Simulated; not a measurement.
Results of a calculation; reference values are marked as such.
Correlation energies from several functionals, in hartree. Species: Ac+ [Rn] 7s2; Rb [Kr] 5s1. Code: a radial shooting solver on a logarithmic mesh with Libxc functionals. Model: non-relativistic Kohn-Sham, exchange-only LDA, spin-polarised, spherical densities, point nucleus. Every spin shell is full or empty, so the densities are truly spherical. Functionals are evaluated on that one density, not self-consistently.

functional      Ac+       Rb
PW92        -9.2501  -3.3423
Chachiyo    -9.1530  -3.2947
PBE         -5.4597  -1.7958
LYP         -4.7846  -1.7818
P86         -6.1468  -2.0465
PW91        -5.8568  -1.9479
OP (B88)    -4.6892  -1.7189
TPSS        -5.4579  -1.7976
revTPSS     -5.5052  -1.8249
SCAN        -5.5102  -1.7974
r2SCAN      -5.5306  -1.8123
B95         -6.8181  -2.1606

Of two timed runs behind this, the shorter took 0.28 s of wall time and the longer 0.45 s, on one thread (processor not recorded).
